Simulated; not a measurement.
Consider the formal exchange of groups at the Si–Al bond: `[CH3][Al]([F])[SiH2]F` + `O=CO` → `O=C[SiH2]F` + `[CH3][Al]([OH])[F]`.

Gas-phase electronic energies from the program, PBE0-D4/def2-TZVP geometries. CBS: MP2 limit from def2 TZ/QZ plus the TZ coupled-cluster correction, frozen cores. This one scheme is used for every species. Functionals use def2-TZVPP. One conformer a species, not always the lowest.

```tsv
level	ΔE (eV)
PBE-D4	-0.66
r2SCAN-D4	-0.84
ωB97X-V	-0.85
PBE	-0.66
SCS-MP2/def2-TZVPP	-1.08
CCSD(T)/def2-TZVPP	-0.98
MP2/def2-QZVPP	-1.10
HF/CBS(def2)	-0.99
```

**Question.** What does CCSD(T)/CBS give? (An estimate is asked.)

**Answer.** Computed: -1.02 eV. The listed levels differ from it by 0.36, 0.18, 0.17, 0.36, -0.06, 0.04, -0.08, 0.03 eV.

Largest T1 diagnostic among the species: 0.016.

From PBE to PBE0 (25 % exact exchange), in def2-TZVPP and without D4, ΔE moves by −0.05 eV.

CCSD(T)/CBS has its own doubt, a few kJ/mol and more with outer-core shells, so smaller differences from it don't rank the levels.

Wall times of runs on species here (5 to 10 atoms): PBE-D4/def2-TZVPP single point (4 runs), 1.4 to 1.7 s each on 2 to 4 threads; CCSD(T)/def2-QZVPP single point, 8 min on 2 threads. They ran on various AMD EPYC and Intel Xeon processors (where recorded). Some hosts were shared, so the times are rough. The program was a development build.
